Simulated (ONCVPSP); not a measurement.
What one change does to a pseudopotential (americium (Am), ONCV)

americium, optimised norm-conserving Vanderbilt (ONCV), made with ONCVPSP 4.0.1 (Wu-Cohen, fully relativistic). Core [Xe] 4f14 5d10 5f6, reference 6s2 6p6 6d1 (charge +2). Waves: 6s: rc 1.95 bohr, ncon 4, nbas 8, qcut 5.3 1/bohr, 2 projectors, debl 1.7 Ha; 6p: rc 2.50 bohr, ncon 4, nbas 7, qcut 6.1 1/bohr, 3 projectors, debl 2.2 Ha; 6d: rc 4.00 bohr, ncon 3, nbas 8, qcut 4.2 1/bohr, 3 projectors, debl 2 Ha. Local part: polynomial inside 1.50 bohr (lpopt 5, dvloc0 0 Ha). Core correction: none.

Open shells are filled in proportion to 2j + 1.

In the s channel the program set the typed energies aside and used -2.479, 0.250 Ha.

All-electron outer shells of the reference configuration (Wu-Cohen, scalar-relativistic, ld1.x):

```csv
shell,level (eV),outermost node (bohr),outermost maximum (bohr)
6p,-39.03,0.83,1.50
5f,-19.66,0.41,0.95
6d,-14.44,1.00,2.16
```

Change: d: debl 0.25. In the s channel the program set the typed energies aside and used -2.479, 0.250 Ha. In the d channel the program set the typed energies aside and used -0.519, 0.250, 0.500 Ha (j = l + 1/2; the other j can differ).

Cutoffs: the cutoffs (Ha) at which the residual kinetic energy of the hardest occupied pseudo-wave falls to 1 and 0.1 mHa per electron; they do not see the model core or the augmentation charge, which bear on the density cutoff. Errors are all-electron minus pseudo energies relative to the spin-unpolarised reference configuration.

**Question.** What does the change do?

**Answer.** The potential gets neither clearly harder nor softer (12 Ha and 18 Ha → 12 Ha and 18 Ha); the errors of the 4 common tests hardly move; the range in which the d5/2 phases agree narrows (upper end 4.4 → 1.9); the range in which the d3/2 phases agree narrows (upper end 4.3 → 0.9); neither file shows a bound ghost.

| quantity | base | changed |
| --- | --- | --- |
| cutoff, loose | 12 Ha | 12 Ha |
| cutoff, tight | 18 Ha | 18 Ha |
| bound ghosts | none | none |
| GHOST(+) flags under 300 eV | s at 8.0 eV, d5/2 at 179.8 eV, p3/2 at 185.9 eV, d3/2 at 217.9 eV, p1/2 at 222.5 eV | s at 8.0 eV, d3/2 at 25.6 eV, p3/2 at 185.9 eV, p1/2 at 222.5 eV, d5/2 at 237.7 eV |
| error for 6s2 6p6 6d1 7s2, meV [ΔE -19.66 eV] | +76 | +77 |
| error for 6s2 6p6 6d1 7s1, meV [ΔE -12.58 eV] | +25 | +26 |
| error for 6s2 6p6 6d0, meV [ΔE 18.59 eV] | -13 | -13 |
| error for 6s2 6p5 6d1 7s2, meV [ΔE 11.37 eV] | +30 | +31 |
| s: phases at 1.98 bohr within 0.05 rad from the reference energy up to (Ha; the scan ends near 5) | to the end of the scan | to the end of the scan |
| p3/2: phases at 2.54 bohr within 0.05 rad from the reference energy up to (Ha; the scan ends near 5) | to the end of the scan | to the end of the scan |
| p1/2: phases at 2.54 bohr within 0.05 rad from the reference energy up to (Ha; the scan ends near 5) | to the end of the scan | to the end of the scan |
| d5/2: phases at 4.06 bohr within 0.05 rad from the reference energy up to (Ha; the scan ends near 5) | 4.4 | 1.9 |
| d3/2: phases at 4.06 bohr within 0.05 rad from the reference energy up to (Ha; the scan ends near 5) | 4.3 | 0.9 |

The phases are scanned on a grid, which can step over a narrow ghost, so a range of agreement may be shorter than given.

Cost: of two timed runs behind this, the shorter took 15 s of wall time and the longer 16 s, on one thread (processor not recorded).
